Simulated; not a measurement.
`CCBNC` + H₂ → `BNC` + `CC`  (hydrogenolysis of a B–C bond)

Computed with an electronic-structure code on PBE0-D4/def2-TZVP structures; ΔE is electronic, products minus reactants. CBS: MP2 limit from def2 TZ/QZ plus the TZ coupled-cluster correction, frozen cores. This one scheme is used for every species. Functionals use def2-TZVPP. B3LYP here is the variant with VWN-RPA as its local correlation; programs differ in this. Each species was taken in one conformer, which may not be the lowest.

```csv
level,ΔE (kJ/mol),difference from CCSD(T)/CBS
PBE-D4,-21.0,2.7
B3LYP-D4,-27.6,-3.9
ωB97X-V,-26.5,-2.8
ωB97M-V,-24.4,-0.7
PBE,-28.0,-4.3
B3LYP,-38.3,-14.6
MP2/def2-TZVPP,-21.4,2.3
SCS-MP2/def2-TZVPP,-28.7,-5.0
SCS-MP2/def2-QZVPP,-27.6,-3.9
MP2/CBS(def2),-19.4,4.3
CCSD(T)/CBS,-23.7,0
```

Largest T1 diagnostic among the species: 0.012.

In def2-TZVPP, CCSD(T) changes the Hartree–Fock value by +25.6 kJ/mol (the triples alone add +4.5 kJ/mol) and MP2 changes it by +30.0 kJ/mol. The D4 term adds +10.7 kJ/mol with B3LYP and +6.1 kJ/mol with PBE0; it sums over pairs of atoms, weighted by their polarisabilities, and B3LYP, whose exchange is more repulsive, gets the larger term.

CCSD(T)/CBS has its own doubt, a few kJ/mol and more with outer-core shells, so smaller differences from it don't rank the levels.

Wall times of runs on species here (2 to 15 atoms): PBE0-D4/def2-TZVPP single point (4 runs), 0.05 to 3.1 s each on 2 to 4 threads; CCSD(T)/def2-QZVPP single point (2 runs), 0.15 s to 4.8 min each on 2 threads. They ran on Arm Neoverse V1 or Arm Neoverse V2 (where recorded). Some hosts were shared, and the program was a development build.
